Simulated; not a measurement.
C3H7BSi can be A, `C=CB1C[SiH2]1`, or B, `B[SiH]1CC1=C`.

Isolated molecules relaxed with PBE0-D4/def2-TZVP; ΔE leaves out vibrations. CCSD(T)/CBS is the MP2 limit (def2-TZVPP, def2-QZVPP) plus CCSD(T) − MP2 in def2-TZVPP, frozen cores. DFT in def2-TZVPP. B3LYP here is the variant with VWN-RPA as its local correlation; programs differ in this. One conformer a species, not always the lowest.

Task: Which is lower in electronic energy at CCSD(T)/CBS, and by how much? (Best estimate.)

Result: The calculation gave: A, by 17.4 kcal/mol.

Task: Give E(B) − E(A) in kcal/mol with CCSD(T)/def2-TZVPP, B2PLYP, PBE-D4, r2SCAN-D4, HF/def2-TZVPP, B3LYP-D4, MP2/def2-TZVPP. (Estimate.)

Result: Computed: CCSD(T)/def2-TZVPP 17.2, B2PLYP 17.0, PBE-D4 16.0, r2SCAN-D4 16.3, HF/def2-TZVPP 16.7, B3LYP-D4 16.3, MP2/def2-TZVPP 17.6. None reverses the order clearly.

Largest T1 diagnostic: 0.016.

From PBE to PBE0 (25 % exact exchange), in def2-TZVPP and without D4, E(B) − E(A) moves by +0.9 kcal/mol.

Wall times of runs on species here (12 atoms): PBE-D4/def2-TZVPP single point (2 runs), 2.4 to 2.7 s each; CCSD(T)/def2-TZVPP single point (2 runs), 1.7 to 2.4 min each. They ran on 4 threads of Arm Neoverse V2. The hosts were shared, and the program was a development build.
